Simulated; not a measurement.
Reactions of FH₂IOSi, SMILES `O[SiH](F)I`.

Isolated molecules relaxed with PBE0-D4/def2-TZVP; ΔE leaves out vibrations. CCSD(T)/CBS adds triple-zeta CCSD(T) − MP2 to the extrapolated MP2 energy (def2 sets, frozen cores). This one scheme is used for every species. Functionals use def2-TZVPP. B3LYP here is the variant with VWN-RPA as its local correlation; programs differ in this. Elements past krypton have def2 core potentials. For Ge, I outer-core shells are correlated without core-valence functions, which leaves a few kJ/mol of doubt a bond. Scalar relativity is left out up to krypton. One conformer a species, not always the lowest.

```json
{"reaction": "`O[SiH](F)I` + HCl → `F[SiH](Cl)I` + H₂O", "B3LYP-D4 (eV)": "0.18", "PBE-D4 (eV)": "0.10"}
{"reaction": "`O[SiH](F)I` + `BC` → `CB[SiH](O)I` + H–F", "B3LYP-D4 (eV)": "1.62", "PBE-D4 (eV)": "1.37"}
{"reaction": "`O[SiH](F)I` + `C[SiH2]C(O)O` → `C[SiH2][SiH](O)F` + `OC(O)I`", "B3LYP-D4 (eV)": "1.15", "PBE-D4 (eV)": "1.05"}
{"reaction": "`O[SiH](F)I` + `OCF` → `O[C@@H](F)[Si@H](O)F` + HI", "B3LYP-D4 (eV)": "1.13", "PBE-D4 (eV)": "1.13"}
{"reaction": "`O[SiH](F)I` + `C[N](C)[GeH3]` → `C[N]([GeH3])[SiH](O)F` + `CI`", "B3LYP-D4 (eV)": "-0.23", "PBE-D4 (eV)": "-0.11"}
{"reaction": "`O[SiH](F)I` + `CF` → `O[SiH](I)CF` + H–F", "B3LYP-D4 (eV)": "1.72", "PBE-D4 (eV)": "1.57"}
{"reaction": "`O[SiH](F)I` → `FI` + `O[SiH]`", "B3LYP-D4 (eV)": "5.86", "PBE-D4 (eV)": "5.80"}
{"reaction": "`O[SiH](F)I` + H₂S → `F[SiH](S)I` + H₂O", "B3LYP-D4 (eV)": "0.55", "PBE-D4 (eV)": "0.42"}
{"reaction": "`O[SiH](F)I` + `CC` → `CC[SiH](F)I` + H₂O", "B3LYP-D4 (eV)": "1.15", "PBE-D4 (eV)": "1.04"}
{"reaction": "`O[SiH](F)I` + CH₄ → `C[SiH](O)I` + H–F", "B3LYP-D4 (eV)": "1.56", "PBE-D4 (eV)": "1.43"}
```

Give the CCSD(T)/CBS values in the same order. (Best estimate.)

Computed: 0.14, 1.60, 1.23, 1.20, -0.25, 1.68, 6.10, 0.51, 1.08, 1.48 eV.

Largest T1 diagnostic: 0.016, for `O[SiH]`.

Wall times of runs on species here (2 to 14 atoms): PBE0-D4/def2-TZVPP single point (26 runs), 0.15 to 12 s each on 2 to 4 threads, plus one NVIDIA H100 GPU for one of the runs; PBE0-D4/def2-TZVP vibrational analysis (20 runs), 0.8 s to 4.6 min each on 2 to 4 threads. They ran on various AMD EPYC, Arm Neoverse and Intel Xeon processors (where recorded). Some hosts and some GPUs were shared, so the times are rough. The program was a development build.
